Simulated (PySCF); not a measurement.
PySCF input file for Ga(Cl) cation (ClGa), SMILES [Cl][Ga] (connectivity only; charge and spin as stated), charge +1, multiplicity 2, PBE/def2-TZVPD. Geometry optimised at PBE0-D3(BJ)/def2-TZVP. The multiplicity is an assumed one; other spin states were not compared.

```python
import numpy as np
from pyscf import gto, scf, dft, lo
from pyscf.data import radii
from pyscf.prop.polarizability import uks as pol

mol = gto.M(
    atom='''
    Ga    0.00000000    0.00000000   -0.73968427
    Cl    0.00000000    0.00000000    1.34883601
    ''',
    basis='def2-TZVPD',
    charge=1,
    spin=1,
    max_memory=1600,
    verbose=4,
)
mf = dft.UKS(mol, xc='pbe').density_fit(auxbasis='def2-universal-jkfit')
mf.grids.level = 3
mf.conv_tol = 1e-10
mf.max_cycle = 100
mf.kernel()
fine, coarse = mf.grids, dft.Grids(mol).set(level=1).build(with_non0tab=True)
for _ in range(3):  # follow internal instabilities
    mf.grids = coarse
    mo, _, stable, _ = mf.stability(return_status=True, nroots=4)
    mf.grids = fine
    if stable:
        break
    mf.kernel(mf.make_rdm1(mo, mf.mo_occ))
mf.analyze()

# [left out here: the lines that compute and print the populations, bond orders and multipoles]
```

Output:

```
PySCF version 2.14.0

[INPUT] verbose = 4
[INPUT] num. atoms = 2
[INPUT] num. electrons = 47
[INPUT] charge = 1
[INPUT] spin (= nelec alpha-beta = 2S) = 1
[INPUT] symmetry False subgroup None
[INPUT] Mole.unit = angstrom
[INPUT] Symbol           X                Y                Z      unit          X                Y                Z       unit  Magmom
[INPUT]  1 Ga     0.000000000000   0.000000000000  -0.739684270000 AA    0.000000000000   0.000000000000  -1.397800688949 Bohr   0.0
[INPUT]  2 Cl     0.000000000000   0.000000000000   1.348836010000 AA    0.000000000000   0.000000000000   2.548930645851 Bohr   0.0

nuclear repulsion = 133.528217477898
number of shells = 34
number of NR pGTOs = 178
number of NR cGTOs = 100
basis = def2-TZVPD
ecp = {}


[settings echo left out]
init E= -2384.1980041146
  alpha nocc = 24  HOMO = -0.234336124133279  LUMO = -0.0761398943919449
  beta  nocc = 23  HOMO = -0.352741312513327  LUMO = -0.234336124133275

WARN: HOMO -0.234336124133279 >= LUMO -0.234336124133275

cycle= 1 E= -2384.15186422482  delta_E= 0.0461  |g|= 0.768  |ddm|= 1.05
  alpha nocc = 24  HOMO = -0.490875773529506  LUMO = -0.364391447090827

WARN: beta  nocc = 23  HOMO -0.478789302790748 >= LUMO -0.478789302790739


WARN: HOMO -0.478789302790748 >= LUMO -0.478789302790739

cycle= 2 E= -2382.82997260183  delta_E= 1.32  |g|=  1.8  |ddm|= 1.95
  alpha nocc = 24  HOMO = -0.516152261952886  LUMO = -0.304493562913539
  beta  nocc = 23  HOMO = -0.624905395283593  LUMO = -0.483607652251195
  HOMO = -0.516152261953  LUMO = -0.483607652251  gap/eV = 0.88558
cycle= 3 E= -2384.20136248632  delta_E= -1.37  |g|= 0.413  |ddm|= 1.79
  alpha nocc = 24  HOMO = -0.513061924636521  LUMO = -0.311698625141097
  beta  nocc = 23  HOMO = -0.520813725398092  LUMO = -0.479040701137325
  HOMO = -0.513061924637  LUMO = -0.479040701137  gap/eV = 0.92576
cycle= 4 E= -2384.2874830154  delta_E= -0.0861  |g|= 0.143  |ddm|= 0.572
  alpha nocc = 24  HOMO = -0.521530956786103  LUMO = -0.31023434872776
  beta  nocc = 23  HOMO = -0.526983969980981  LUMO = -0.479774992755601
  HOMO = -0.521530956786  LUMO = -0.479774992756  gap/eV = 1.13624
cycle= 5 E= -2384.29770942933  delta_E= -0.0102  |g|= 0.035  |ddm|= 0.112
  alpha nocc = 24  HOMO = -0.521794122678462  LUMO = -0.310922228540571
  beta  nocc = 23  HOMO = -0.534215219359894  LUMO = -0.478940770830693
  HOMO = -0.521794122678  LUMO = -0.478940770831  gap/eV = 1.16610
cycle= 6 E= -2384.2984334404  delta_E= -0.000724  |g|= 0.0119  |ddm|= 0.0396
  alpha nocc = 24  HOMO = -0.520416339732882  LUMO = -0.309449957932345
  beta  nocc = 23  HOMO = -0.534565577207777  LUMO = -0.476758569771928
  HOMO = -0.520416339733  LUMO = -0.476758569772  gap/eV = 1.18799
cycle= 7 E= -2384.29851135119  delta_E= -7.79e-05  |g|= 0.00377  |ddm|= 0.0159
  alpha nocc = 24  HOMO = -0.520864705784728  LUMO = -0.309858120048502
  beta  nocc = 23  HOMO = -0.534094813675947  LUMO = -0.477019614729684
  HOMO = -0.520864705785  LUMO = -0.47701961473  gap/eV = 1.19309
cycle= 8 E= -2384.29852331231  delta_E= -1.2e-05  |g|= 0.000498  |ddm|= 0.00623
  alpha nocc = 24  HOMO = -0.520923017686347  LUMO = -0.309900966049183
  beta  nocc = 23  HOMO = -0.534206352659738  LUMO = -0.477032942580873
  HOMO = -0.520923017686  LUMO = -0.477032942581  gap/eV = 1.19431
cycle= 9 E= -2384.29852351122  delta_E= -1.99e-07  |g|= 8.3e-05  |ddm|= 0.000694
  alpha nocc = 24  HOMO = -0.520918531675619  LUMO = -0.309899751091923
  beta  nocc = 23  HOMO = -0.53419108807749  LUMO = -0.477024408099034
  HOMO = -0.520918531676  LUMO = -0.477024408099  gap/eV = 1.19442
cycle= 10 E= -2384.29852351641  delta_E= -5.18e-09  |g|= 1.19e-05  |ddm|= 0.000157
  alpha nocc = 24  HOMO = -0.520916190180532  LUMO = -0.309899642386743
  beta  nocc = 23  HOMO = -0.534191260658334  LUMO = -0.477023396626329
  HOMO = -0.520916190181  LUMO = -0.477023396626  gap/eV = 1.19438
cycle= 11 E= -2384.29852351654  delta_E= -1.3e-10  |g|= 2.97e-06  |ddm|= 2.48e-05
  alpha nocc = 24  HOMO = -0.520916825296744  LUMO = -0.309899956045079
  beta  nocc = 23  HOMO = -0.534191717717449  LUMO = -0.477024157910417
  HOMO = -0.520916825297  LUMO = -0.47702415791  gap/eV = 1.19438
cycle= 12 E= -2384.29852351655  delta_E= -1.27e-11  |g|= 1.35e-06  |ddm|= 4.58e-06
  alpha nocc = 24  HOMO = -0.520916636496166  LUMO = -0.309899916986134
  beta  nocc = 23  HOMO = -0.534191607393078  LUMO = -0.477024065202503
  HOMO = -0.520916636496  LUMO = -0.477024065203  gap/eV = 1.19438
Extra cycle  E= -2384.29852351655  delta_E= 1.82e-12  |g|= 1.82e-06  |ddm|= 1.98e-06
converged SCF energy = -2384.29852351655  <S^2> = 0.75255016  2S+1 = 2.0025485
tot grids = 13736
uhf_internal: lowest eigs of H = [0.32643885 0.37747139 0.37839323 0.3867339 ]
<class 'pyscf.df.df_jk.DFUKS'> wavefunction is stable in the internal stability analysis
**** SCF Summaries ****
Total Energy =                       -2384.298523516546993
Nuclear Repulsion Energy =             133.528217477897812
[...]
spin_pop of  0 Ga 3dz^2     0.00093
spin_pop of  0 Ga 3dxz     -0.00023
spin_pop of  0 Ga 3dx2-y2   -0.00015
spin_pop of  0 Ga 4dxy      0.00010
spin_pop of  0 Ga 4dyz     -0.00014
spin_pop of  0 Ga 4dz^2     0.00029
spin_pop of  0 Ga 4dxz     -0.00014
spin_pop of  0 Ga 4dx2-y2    0.00010
spin_pop of  0 Ga 5dxy      0.00003
spin_pop of  0 Ga 5dyz     -0.00014
spin_pop of  0 Ga 5dz^2     0.00008
spin_pop of  0 Ga 5dxz     -0.00014
spin_pop of  0 Ga 5dx2-y2    0.00003
spin_pop of  0 Ga 6dxy      0.00001
spin_pop of  0 Ga 6dyz      0.00004
spin_pop of  0 Ga 6dz^2     0.00006
spin_pop of  0 Ga 6dxz      0.00004
spin_pop of  0 Ga 6dx2-y2    0.00001
spin_pop of  0 Ga 7dxy      0.00000
spin_pop of  0 Ga 7dyz      0.00001
spin_pop of  0 Ga 7dz^2     0.00020
spin_pop of  0 Ga 7dxz      0.00001
spin_pop of  0 Ga 7dx2-y2    0.00000
spin_pop of  0 Ga 4f-3     -0.00000
spin_pop of  0 Ga 4f-2     -0.00000
spin_pop of  0 Ga 4f-1      0.00003
spin_pop of  0 Ga 4f+0      0.00013
spin_pop of  0 Ga 4f+1      0.00003
spin_pop of  0 Ga 4f+2     -0.00000
spin_pop of  0 Ga 4f+3     -0.00000
spin_pop of  1 Cl 1s       -0.00000
spin_pop of  1 Cl 2s       -0.00000
spin_pop of  1 Cl 3s       -0.00395
spin_pop of  1 Cl 4s       -0.00017
spin_pop of  1 Cl 5s        0.00002
spin_pop of  1 Cl 6s        0.00001
spin_pop of  1 Cl 2px      -0.00000
spin_pop of  1 Cl 2py      -0.00000
spin_pop of  1 Cl 2pz       0.00002
spin_pop of  1 Cl 3px      -0.00634
spin_pop of  1 Cl 3py      -0.00634
spin_pop of  1 Cl 3pz       0.31042
spin_pop of  1 Cl 4px       0.00030
spin_pop of  1 Cl 4py       0.00030
spin_pop of  1 Cl 4pz       0.00063
spin_pop of  1 Cl 5px       0.00001
spin_pop of  1 Cl 5py       0.00001
spin_pop of  1 Cl 5pz       0.00001
spin_pop of  1 Cl 6px      -0.00001
spin_pop of  1 Cl 6py      -0.00001
spin_pop of  1 Cl 6pz       0.00004
spin_pop of  1 Cl 7px       0.00000
spin_pop of  1 Cl 7py       0.00000
spin_pop of  1 Cl 7pz       0.00010
spin_pop of  1 Cl 3dxy      0.00000
spin_pop of  1 Cl 3dyz      0.00000
spin_pop of  1 Cl 3dz^2     0.00046
spin_pop of  1 Cl 3dxz      0.00000
spin_pop of  1 Cl 3dx2-y2    0.00000
spin_pop of  1 Cl 4dxy      0.00000
spin_pop of  1 Cl 4dyz     -0.00009
spin_pop of  1 Cl 4dz^2     0.00024
spin_pop of  1 Cl 4dxz     -0.00009
spin_pop of  1 Cl 4dx2-y2    0.00000
spin_pop of  1 Cl 5dxy      0.00000
spin_pop of  1 Cl 5dyz     -0.00000
spin_pop of  1 Cl 5dz^2    -0.00001
spin_pop of  1 Cl 5dxz     -0.00000
spin_pop of  1 Cl 5dx2-y2    0.00000
spin_pop of  1 Cl 4f-3     -0.00000
spin_pop of  1 Cl 4f-2      0.00000
spin_pop of  1 Cl 4f-1      0.00012
spin_pop of  1 Cl 4f+0      0.00033
spin_pop of  1 Cl 4f+1      0.00012
spin_pop of  1 Cl 4f+2      0.00000
spin_pop of  1 Cl 4f+3     -0.00000
 ** Mulliken Spin Density (per atom)  **
spin density of  0 Ga =      0.70389
spin density of  1 Cl =      0.29611
 ** Mulliken pop alpha/beta on meta-lowdin orthogonal AOs **
 ** Mulliken pop       alpha | beta **
pop of  0 Ga 1s        0.99999 | 0.99998
pop of  0 Ga 2s        0.99980 | 0.99975
pop of  0 Ga 3s        0.99903 | 0.99683
pop of  0 Ga 4s        0.92191 | 0.44768
pop of  0 Ga 5s        0.00788 | 0.00658
pop of  0 Ga 6s        0.00040 | 0.00029
pop of  0 Ga 7s        0.00064 | 0.00057
pop of  0 Ga 2px       0.99998 | 0.99998
pop of  0 Ga 2py       0.99998 | 0.99998
pop of  0 Ga 2pz       0.99998 | 0.99998
pop of  0 Ga 3px       0.99992 | 0.99993
pop of  0 Ga 3py       0.99992 | 0.99993
pop of  0 Ga 3pz       0.99992 | 0.99992
pop of  0 Ga 4px       0.07305 | 0.06695
pop of  0 Ga 4py       0.07305 | 0.06695
pop of  0 Ga 4pz       0.28730 | 0.08293
pop of  0 Ga 5px       0.00268 | 0.00235
pop of  0 Ga 5py       0.00268 | 0.00235
pop of  0 Ga 5pz       0.01032 | 0.00255
pop of  0 Ga 6px       0.00019 | 0.00016
pop of  0 Ga 6py       0.00019 | 0.00016
pop of  0 Ga 6pz       0.00014 | 0.00005
pop of  0 Ga 3dxy      0.99963 | 0.99978
pop of  0 Ga 3dyz      0.99936 | 0.99959
pop of  0 Ga 3dz^2     0.99883 | 0.99789
pop of  0 Ga 3dxz      0.99936 | 0.99959
pop of  0 Ga 3dx2-y2    0.99963 | 0.99978
pop of  0 Ga 4dxy      0.00021 | 0.00011
pop of  0 Ga 4dyz      0.00117 | 0.00132
pop of  0 Ga 4dz^2     0.00107 | 0.00078
pop of  0 Ga 4dxz      0.00117 | 0.00132
pop of  0 Ga 4dx2-y2    0.00021 | 0.00011
pop of  0 Ga 5dxy      0.00010 | 0.00007
pop of  0 Ga 5dyz      0.00051 | 0.00065
pop of  0 Ga 5dz^2     0.00056 | 0.00048
pop of  0 Ga 5dxz      0.00051 | 0.00065
pop of  0 Ga 5dx2-y2    0.00010 | 0.00007
pop of  0 Ga 6dxy      0.00002 | 0.00001
pop of  0 Ga 6dyz      0.00026 | 0.00022
pop of  0 Ga 6dz^2     0.00016 | 0.00009
pop of  0 Ga 6dxz      0.00026 | 0.00022
pop of  0 Ga 6dx2-y2    0.00002 | 0.00001
pop of  0 Ga 7dxy      0.00002 | 0.00001
pop of  0 Ga 7dyz      0.00023 | 0.00023
pop of  0 Ga 7dz^2     0.00021 | 0.00002
pop of  0 Ga 7dxz      0.00023 | 0.00023
pop of  0 Ga 7dx2-y2    0.00002 | 0.00001
pop of  0 Ga 4f-3      0.00000 | 0.00000
pop of  0 Ga 4f-2      0.00000 | 0.00000
pop of  0 Ga 4f-1      0.00054 | 0.00051
pop of  0 Ga 4f+0      0.00065 | 0.00051
pop of  0 Ga 4f+1      0.00054 | 0.00051
pop of  0 Ga 4f+2      0.00000 | 0.00000
pop of  0 Ga 4f+3      0.00000 | 0.00000
pop of  1 Cl 1s        0.99999 | 0.99999
pop of  1 Cl 2s        0.99982 | 0.99982
pop of  1 Cl 3s        0.92161 | 0.92556
pop of  1 Cl 4s        0.00085 | 0.00102
pop of  1 Cl 5s        0.00041 | 0.00040
pop of  1 Cl 6s        0.00014 | 0.00013
pop of  1 Cl 2px       0.99995 | 0.99995
pop of  1 Cl 2py       0.99995 | 0.99995
pop of  1 Cl 2pz       0.99994 | 0.99992
pop of  1 Cl 3px       0.91725 | 0.92359
pop of  1 Cl 3py       0.91725 | 0.92359
pop of  1 Cl 3pz       0.83791 | 0.52748
pop of  1 Cl 4px       0.00125 | 0.00096
pop of  1 Cl 4py       0.00125 | 0.00096
pop of  1 Cl 4pz       0.00286 | 0.00224
pop of  1 Cl 5px       0.00024 | 0.00023
pop of  1 Cl 5py       0.00024 | 0.00023
pop of  1 Cl 5pz       0.00019 | 0.00018
pop of  1 Cl 6px       0.00018 | 0.00020
pop of  1 Cl 6py       0.00018 | 0.00020
pop of  1 Cl 6pz       0.00013 | 0.00009
pop of  1 Cl 7px       0.00003 | 0.00003
pop of  1 Cl 7py       0.00003 | 0.00003
pop of  1 Cl 7pz       0.00011 | 0.00001
pop of  1 Cl 3dxy      0.00001 | 0.00000
pop of  1 Cl 3dyz      0.00264 | 0.00264
pop of  1 Cl 3dz^2     0.00570 | 0.00524
pop of  1 Cl 3dxz      0.00264 | 0.00264
pop of  1 Cl 3dx2-y2    0.00001 | 0.00000
pop of  1 Cl 4dxy      0.00000 | 0.00000
pop of  1 Cl 4dyz      0.00031 | 0.00040
pop of  1 Cl 4dz^2     0.00086 | 0.00061
pop of  1 Cl 4dxz      0.00031 | 0.00040
pop of  1 Cl 4dx2-y2    0.00000 | 0.00000
pop of  1 Cl 5dxy      0.00000 | 0.00000
pop of  1 Cl 5dyz      0.00000 | 0.00001
pop of  1 Cl 5dz^2     0.00012 | 0.00013
pop of  1 Cl 5dxz      0.00000 | 0.00001
pop of  1 Cl 5dx2-y2    0.00000 | 0.00000
pop of  1 Cl 4f-3      0.00000 | 0.00000
pop of  1 Cl 4f-2      0.00000 | 0.00000
pop of  1 Cl 4f-1      0.00024 | 0.00012
pop of  1 Cl 4f+0      0.00059 | 0.00027
pop of  1 Cl 4f+1      0.00024 | 0.00012
pop of  1 Cl 4f+2      0.00000 | 0.00000
pop of  1 Cl 4f+3      0.00000 | 0.00000
In total            24.00000 | 23.00000
 [note: PySCF takes these on meta-Lowdin orbitals]
 ** Mulliken atomic charges   ( Nelec_alpha | Nelec_beta ) **
charge of  0Ga =      0.93477  (    15.38456     14.68067 )
charge of  1Cl =      0.06523  (     8.61544      8.31933 )

WARN: System has nonzero charge 1; the dipole moment is origin-dependent.
Location of origin: [0. 0. 0.]

Dipole moment(X, Y, Z, Debye):  0.00000, -0.00000, -2.76911
Mulliken charges [0.8558 0.1442] spin [0.686 0.314]
lowdin charges [0.7224 0.2776] spin [0.6671 0.3329]
meta_lowdin charges [0.9348 0.0652] spin [0.7039 0.2961]
bond order Ga1-Cl2: Mayer 1.432, Wiberg (Lowdin) 2.502
dipole / D [ 0.     -0.     -2.7691] traceless quadrupole (Buckingham) / D A [[-2.9363  0.      0.    ]
 [ 0.     -2.9363  0.    ]
 [ 0.      0.      5.8726]]
ESP charges [0.9297 0.0703]
Isotropic polarizability 34.6270766915
Polarizability anisotropy 20.1797671213
```

Self-consistency was reached.
